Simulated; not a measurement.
Reaction (cleavage of the Ga–Al bond): `[CH3][Al]([GaH2])[Br]` + `[OH][SbH2]` → `[GaH2][O][SbH2]` + `[CH3][AlH][Br]`

Gas-phase electronic energies from the program, PBE0-D4/def2-TZVP geometries. CCSD(T)/CBS is the MP2 limit (def2-TZVPP, def2-QZVPP) plus CCSD(T) − MP2 in def2-TZVPP, frozen cores. Functionals use def2-TZVPP. HSE06 is defined as in plane-wave codes. def2 core potentials past Kr. For Br, Ga, Sb outer-core shells are correlated without core-valence functions, which leaves a few kJ/mol of doubt a bond. Scalar relativity is left out up to krypton.

`[CH3][Al]([GaH2])[Br]`:

Cartesian coordinates in Å:
```
C 0.758 -0.379 1.617
Al -0.157 -0.525 -0.094
Ga -0.715 1.176 -1.854
Br -0.881 -2.621 -0.653
H 1.630 -1.040 1.637
H 1.093 0.638 1.836
H 0.097 -0.703 2.428
H -2.081 1.965 -1.859
H 0.256 1.488 -3.058
```

`[OH][SbH2]`:

Z-matrix (Å, degrees):
```
Sb
O 1 1.974
H 1 1.713 2 94.3
H 1 1.713 2 94.3 3 90.9
H 2 0.960 1 109.6 3 134.5
```

`[GaH2][O][SbH2]`:

```xyz
7

Ga    0.696    1.295    0.162
O     0.741   -0.420    0.656
Sb   -0.270   -1.964    0.013
H    -0.253    1.658   -1.028
H     1.639    2.225    0.985
H    -1.783   -1.511    0.704
H    -0.771   -1.284   -1.491
```

`[CH3][AlH][Br]`:

```xyz
7

C    -0.209   -0.924    0.103
Al    0.389    0.911   -0.084
Br   -1.139    2.547   -0.435
H     0.255   -1.556   -0.662
H    -1.292   -1.024    0.019
H     0.100   -1.330    1.072
H     1.896    1.375   -0.012
```

```
             level  ΔE (kJ/mol)
          HSE06-D4        -38.6
CCSD(T)/def2-TZVPP        -56.7
     HF/def2-QZVPP        -64.6
      HF/CBS(def2)        -64.8
```

Q: What does CCSD(T)/CBS give? (Estimate.)

A: The calculation gave: -53.3 kJ/mol. The listed levels differ from it by 14.7, -3.4, -11.3, -11.5 kJ/mol.

Largest T1 diagnostic among the species: 0.016.

Leaving LDA and LC-ωPBE aside and taking each functional with its dispersion term where it has one, the values, not all of them listed here, spread over 27.7 kJ/mol, from B97M-V to PBE-D4. LDA lies −5.5 kJ/mol from PBE without D4. From BLYP to BHLYP (50 % exact exchange), in def2-TZVPP and without D4, ΔE moves by −5.9 kJ/mol.

CCSD(T)/CBS has its own doubt, a few kJ/mol and more with outer-core shells, so smaller differences from it don't rank the levels.

Wall times of runs on species here (5 to 9 atoms): PBE-D4/def2-TZVPP single point (4 runs), 1.2 to 3.9 s each on 2 threads; MP2/def2-QZVPP single point (3 runs), 4.3 to 17 s each on 2 threads, plus one NVIDIA H100 GPU for one of the runs; CCSD(T)/def2-TZVPP single point (4 runs), 3.1 to 77 s each on 2 threads, plus one NVIDIA H100 GPU for 2 of the runs; PBE0-D4/def2-TZVP vibrational analysis (4 runs), 27 s to 2.1 min each on 2 threads, plus one NVIDIA H100 GPU for one of the runs. They ran on various AMD EPYC, Arm Neoverse and Intel Xeon processors. The hosts and some GPUs were shared, and the program was a development build.
